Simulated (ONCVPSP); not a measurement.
# Cutoff test, phosphorus, ONCV

* Element: phosphorus (P)
* Generator: ONCVPSP 4.0.1
* Type: optimised norm-conserving Vanderbilt (ONCV)
* Functional: PBE
* Relativity: scalar-relativistic
* Frozen core: [Ne]
* Valence charge: 5
* Reference configuration: 3s2 3p3
* Partial waves: 3s: rc 1.30 bohr, ncon 4, nbas 7, qcut 5.9 1/bohr, 2 projectors, debl 2 Ha; 3p: rc 1.50 bohr, ncon 4, nbas 8, qcut 6.6 1/bohr, 2 projectors, debl 1.9 Ha; d scattering state at 0.32 Ha: rc 1.60 bohr, ncon 5, nbas 8, qcut 7 1/bohr, 1 projector
* Local potential: polynomial inside 1.20 bohr (lpopt 2, dvloc0 0 Ha)
* Core correction: none

Q: For each optimised wave give the share of its norm inside rc, the residual kinetic energy above qcut (Ha) and the cutoffs (Ha) for errors of 10, 1, 0.1 and 0.01 mHa per electron.

A:

```tsv
wave	norm inside rc	residual KE	10 mHa	1 mHa	0.1 mHa	0.01 mHa
3s	0.202	6.8e-04	6.6	11.6	64.4	80.3
s projector 2	0.150	2.6e-03	12.7	22.6	92.5	109.8
3p	0.194	1.5e-05	3.0	4.5	10.9	34.5
p projector 2	0.218	2.7e-03	5.9	48.5	115.0	134.4
d projector 1	0.190	2.5e-04	12.9	20.4	38.4	79.6
```

The occupied waves need 12 Ha and 64 Ha for 1 and 0.1 mHa. The cutoffs count occupied waves only; projector 2 of the p channel, the hardest unoccupied one, needs 49 Ha at the loose tolerance. Note: ghosts flagged at negative energy: s at -138.2 eV; no localised positive-energy state flagged. A true bound ghost makes a file unfit for plane-wave use.

The ONCVPSP run behind this took 2.9 s on one thread (processor not recorded).
